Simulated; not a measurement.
Results at the PBE0-D4/def2-TZVP geometry: LUMO energy (PBE0/def2-TZVPP) -1.14 eV; size of the dipole moment (B3LYP/def2-TZVPP) 1.20 D; size of the dipole moment (PBE/def2-TZVPP) 1.15 D.

Each molecule was computed in one conformer, which needn't be the lowest.

Question: Which molecule gave them?
A. `NCCCF`
B. `B[Se]C=O`
C. `C=N[SiH2][TeH]`
D. `ClC1=N[SiH2]1`

Answer: C. The others give `B[Se]C=O`: -2.02, 1.79, 1.45; `ClC1=N[SiH2]1`: -1.20, 2.47, 2.16; `NCCCF`: 0.97, 2.64, 2.51.

B3LYP here is the variant with VWN-RPA as its local correlation; programs differ in this.

Wall times of runs on species here: PBE0-D4/def2-TZVP vibrational analysis (3 runs), 61 s to 2.1 min each. They ran on 2 to 4 threads of various Arm Neoverse and Intel Xeon processors. Shared hosts; development build.
